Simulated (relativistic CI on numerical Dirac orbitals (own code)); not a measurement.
**Sensitivity of the levels of Es²⁸⁺ to α and to the nuclear radius**

Calculated at this level of theory: Dirac-Coulomb-Breit CI, orbitals from a KLI potential per configuration, derivatives by finite differences, unscaled Slater integrals, QED left out (own radial code, finite nucleus).

Configurations in the expansion (outside the closed core [Kr] 4d10 4f14): 5s2 5p6 5d3, 5s2 5p6 5d2 5f, 5s2 5p5 5d4, 5s2 5p6 5d 5f2, 5s2 5p6 5d2 6s, 5s 5p6 5d4, 5s2 5p6 5d2 6p, 5s2 5p6 5d 5f 6s. Levels of other configurations are missing.

With x = (α/α₀)² − 1 an excitation energy changes as ω = ω₀ + qx; K = 2q/ω₀ is the relative enhancement. Terms are leading LS components, so labels can repeat. The field-shift factor is F = δν/δ⟨r²⟩ for the transition from the lowest level.

Lowest level 5s2 5p6 5d3 4F_3/2.

| Level | ω₀ (cm⁻¹) | q (cm⁻¹) | K | F (GHz/fm²) |
| --- | --- | --- | --- | --- |
| 5s2 5p6 5d3 4F_5/2 | 125100 | 144300 | 2.31 | 22.5 |
| 5s2 5p6 5d3 4P_3/2 | 137163 | 141800 | 2.07 | 22 |
| 5s2 5p6 5d3 4P_1/2 | 148594 | 143100 | 1.93 | 22 |
| 5s2 5p6 5d3 2G_7/2 | 148821 | 146700 | 1.97 | 23.2 |
| 5s2 5p6 5d3 2H_9/2 | 150768 | 143200 | 1.9 | 23.9 |
| 5s2 5p6 5d3 2D_5/2 | 197139 | 151800 | 1.54 | 24.1 |
| 5s2 5p6 5d3 4F_7/2 | 270281 | 286400 | 2.12 | 45.5 |
| 5s2 5p6 5d3 4F_9/2 | 281979 | 289400 | 2.05 | 47 |
| 5s2 5p6 5d3 4P_3/2 | 288346 | 288300 | 2 | 44.2 |
| 5s2 5p6 5d3 2P_1/2 | 294859 | 288400 | 1.96 | 46.7 |
| 5s2 5p6 5d3 4P_5/2 | 298245 | 283800 | 1.9 | 42.2 |
| 5s2 5p6 5d3 2H_11/2 | 304689 | 288100 | 1.89 | 48.5 |
| 5s2 5p6 5d3 2D_5/2 | 317231 | 292200 | 1.84 | 44.6 |
| 5s2 5p6 5d3 2F_7/2 | 320355 | 287000 | 1.79 | 45.7 |
| 5s2 5p6 5d3 2D_3/2 | 358940 | 293400 | 1.63 | 49.7 |
| 5s2 5p6 5d3 2G_9/2 | 425410 | 433100 | 2.04 | 69.3 |
| 5s2 5p6 5d3 2D_3/2 | 451454 | 429600 | 1.9 | 68.1 |
| 5s2 5p6 5d3 2D_5/2 | 473366 | 428900 | 1.81 | 70.6 |
| 5s2 5p5 5d4 4P°_3/2 | 981877 | 61660 | 0.126 | 69.7 |
| 5s2 5p5 5d4 6D°_5/2 | 1086906 | 206700 | 0.38 | 92 |
| 5s2 5p5 5d4 4P°_1/2 | 1108290 | 207300 | 0.374 | 88.1 |
| 5s2 5p5 5d4 4D°_7/2 | 1109226 | 212000 | 0.382 | 93.6 |
| 5s2 5p5 5d4 4F°_9/2 | 1112813 | 206800 | 0.372 | 94.3 |

At this charge energies of transitions that change n are usually good to better than 1 %, and those within a shell (Δn = 0) to a few per cent. Terms inside the open d or f shell come out 10 to 20 % too wide with unscaled integrals.
